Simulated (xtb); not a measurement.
Al(H)2(NEtMe) (C3H10AlN), SMILES CC[N](C)[AlH2]. All values are semi-empirical tight-binding results from xtb (GFN2-xTB unless named), good for trends rather than for accurate numbers. Geometry optimised at GFN2-xTB. One conformer was computed; it need not be the lowest.

For metal compounds this method's bond lengths and energies can be far off.

```yaml
orbital_gap: 3.78 eV
zero_point_energy: 75.2 kcal/mol
G − E(el) at 298.15 K (modified RRHO): 54.9 kcal/mol
```
